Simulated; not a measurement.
Coherent X-ray form factor from a spherical all-electron density. Calculated with a radial shooting solver on a logarithmic mesh with Libxc functionals: scalar-relativistic Kohn-Sham, r2SCAN, spin-polarised, spherical densities, finite nucleus; meta-GGA in the generalised Kohn-Sham scheme; Fermi nuclear charge, rms radius of each element as measured or else 0.836 A^(1/3) + 0.57 fm.

sin(theta)/lambda (1/angstrom),f0 (electrons)
0.05,104.010
0.1,101.247
0.15,97.222
0.2,92.519
0.25,87.611
0.3,82.792
0.4,73.923
0.5,66.287
0.6,59.837
0.8,49.852
1,42.667
1.25,36.147
1.5,31.160
2,23.318

The species is in the configuration that NIST lists as its ground one. Which atom or ion scatters so?

Answer. The hassium ion Hs3+, [Rn] 5f14 6d4 7s1. Extrapolating in s^2 from the first two rows gives f0(0) = 104.9, near the electron count 105; among species with that count, the fall with angle is slower the higher Z, and the table is that of Z = 108; from so few rows the species is fixed only to a neighbour or two.

Time and hardware: the calculation behind this took 0.3 s (wall time) on one thread of Arm Neoverse V2. The host was shared with other jobs.
